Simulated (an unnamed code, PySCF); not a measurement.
CH4ClGaO, SMILES [CH3][Ga]([OH])[Cl]. Atoms are numbered in the order given.

```xyz
8

Ga    -0.4272    -0.0672     0.1073
Cl     1.4425    -0.1184    -0.9978
C     -0.8133    -1.2472     1.6098
H     -0.8185    -2.2929     1.2664
H     -1.7934    -0.9984     2.0408
H     -0.0334    -1.1399     2.3785
O     -1.5891     1.1536    -0.4810
H     -1.2597     1.6653    -1.2358
```

Geometry optimised at TPSSh-D3(BJ)/def2-SVP. The structure was generated by enumeration; whether it is a known compound was not checked. One conformer was computed; it need not be the lowest.

Two levels are set side by side: PBE-D3(BJ)/def2-SVP (unnamed code) and TPSSh-D3(BJ)/def2-SVP (PySCF). Each level has its own optimised geometry; the coordinates shown are those of the second. Frequencies come from the Hessian of PySCF at each geometry. Differences are taken from unrounded values.

```tsv
quantity	TPSSh-D3(BJ)	PBE-D3(BJ)	PBE-D3(BJ) minus TPSSh-D3(BJ)
mean bond length (Å)	1.454	1.461	0.007
bond Ga1–Cl2 (Å)	2.172	2.180	0.007
bond Ga1–C3 (Å)	1.949	1.953	0.004
bond Ga1–O7 (Å)	1.785	1.798	0.013
bond C3–H4 (Å)	1.101	1.107	0.007
bond C3–H5 (Å)	1.099	1.106	0.007
bond C3–H6 (Å)	1.100	1.107	0.007
bond O7–H8 (Å)	0.970	0.976	0.006
highest harmonic wavenumber (cm⁻¹)	3805	3730	-75
mean harmonic wavenumber (cm⁻¹)	1231	1201	-30
zero-point energy (kcal/mol)	31.68	30.92	-0.77
```

GGA bonds tend to be longer and softer than those of functionals with exact exchange. Differences between two approximate levels are no errors against the true value.
